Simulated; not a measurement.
The numbers below are computed, except where a source is named.
All-electron atom: the chromium ion Cr2+ in [Ar] 3d4 (the NIST ground configuration).

Code: a radial shooting solver on a logarithmic mesh with Libxc functionals. Model: non-relativistic Kohn-Sham, LDA (Slater exchange, Perdew-Wang correlation), spin-polarised, spherical densities, point nucleus; open shells are filled with parallel spins first.

Energy parts (hartree):
| part | energy |
|---|---|
| total | -1041.28926 |
| kinetic | 1039.96939 |
| electron-nucleus | -2459.87064 |
| Hartree | 424.45235 |
| exchange-correlation | -45.84036 |

Orbitals (lengths in bohr, moments of r in powers of bohr; <r^-3> diverges for s and p1/2):
| orbital | occ. | eigenvalue (hartree) | <r^4> | <r^-3> |
|---|---|---|---|---|
| 1s down | 1 | -214.6457 | 0.00007856 | - |
| 1s up | 1 | -214.6456 | 0.00007857 | - |
| 2s up | 1 | -24.91300 | 0.01898 | - |
| 2s down | 1 | -24.84985 | 0.01884 | - |
| 2p up | 3 | -21.31798 | 0.01448 | 349.7 |
| 2p down | 3 | -21.26962 | 0.01434 | 350.9 |
| 3s up | 1 | -3.47931 | 1.461 | - |
| 3s down | 1 | -3.33391 | 1.489 | - |
| 3p up | 3 | -2.47881 | 2.049 | 42.63 |
| 3p down | 3 | -2.33638 | 2.123 | 42.01 |
| 3d up | 4 | -0.90034 | 8.039 | 3.541 |
| 3d down | 0 | -0.76967 | 10.42 | 3.359 |

The highest occupied level is 3d up at -24.499 eV. Summed over all electrons, <r^2> = 16.56 bohr^2, which gives a Langevin (diamagnetic) susceptibility term of -13.1 x 10^-6 cm^3/mol. The electron density at the nucleus is 9274 e/bohr^3.

Cost: the calculation behind this took 0.12 s on one thread (processor not recorded).
